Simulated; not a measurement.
Coupled-cluster diagnostics for W(CH)(NH2)3 (CH₇N₃W).

Geometry of the singlet (PBE0-D4/def2-SVP):

```
atom   x (Å)   y (Å)   z (Å)
  W1   0.012   0.021  -0.025
  C2   0.638   1.069  -1.269
  H3   1.029   1.725  -2.049
  N4   1.026  -1.637  -0.288
  H5   0.883  -2.457   0.299
  H6   1.739  -1.831  -0.982
  N7  -1.896  -0.096  -0.459
  H8  -2.393   0.348  -1.223
  H9  -2.545  -0.650   0.099
 N10   0.429   0.993   1.626
 H11   0.183   0.628   2.545
 H12   0.894   1.888   1.725
```

In the def2 sets W takes a core potential; there is no spin–orbit coupling. Correlated methods freeze 4 core orbitals; core or outer-core shells of W are correlated, in sets that lack core-valence functions.

(1) Estimate the CCSD(T) correlation energy, the shares of MP2 and (T), T1 and the reference's ⟨S²⟩ for: charge 0, singlet, own geometry in def2-TZVP; and the rough time on 4 threads of Arm Neoverse V1 on a shared host.

## Answers

(1) 
```json
{"state": "charge 0, singlet, own geometry", "basis": "def2-TZVP", "correlation (eV)": "-34.988", "MP2 share (%)": "97.4", "(T) share (%)": "4.9", "T1": "0.017", "⟨S²⟩ (pure)": "0.00 (0.00)", "wall time": "2.4 min", "remarks": "restricted SCF unstable"}
```
Customary marks for T1 are 0.02 (closed shells), 0.045 (open shells) and about 0.05 (3d metals). T1 stays under 0.02 throughout.
